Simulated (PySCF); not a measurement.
Isomers of CH4S4. Gas-phase values, no solvent. One relaxed conformer stands for each flexible species; it need not be the lowest. Strings in code marks are SMILES.

The S1–T1 gap (TDA) from two functionals at the same geometries (PBE0-D3(BJ)/def2-TZVP), both in PySCF: PBE-D3(BJ)/def2-TZVP and ωB97X-D3(BJ)/def2-TZVP. Excitations are Tamm–Dancoff values on a coarser integration grid. The basis has no diffuse functions, so Rydberg states are missing or too high.

```json
[
 {"species": "`SCSSS`", "PBE-D3(BJ)/def2-TZVP (eV)": "0.22", "ωB97X-D3(BJ)/def2-TZVP (eV)": "0.71"},
 {"species": "`SSC(S)S`", "PBE-D3(BJ)/def2-TZVP (eV)": "0.27", "ωB97X-D3(BJ)/def2-TZVP (eV)": "0.58"},
 {"species": "`SSCSS`", "PBE-D3(BJ)/def2-TZVP (eV)": "0.40", "ωB97X-D3(BJ)/def2-TZVP (eV)": "0.71"},
 {"species": "`SC(S)(S)S`", "PBE-D3(BJ)/def2-TZVP (eV)": "0.27", "ωB97X-D3(BJ)/def2-TZVP (eV)": "0.46"}
]
```

Over these rows, drawn at random from the members with no instability flagged (it was tested for open shells, ions and some series alone), PBE minus ωB97X-D3(BJ): mean -0.33 eV, from -0.50 eV to -0.18 eV.
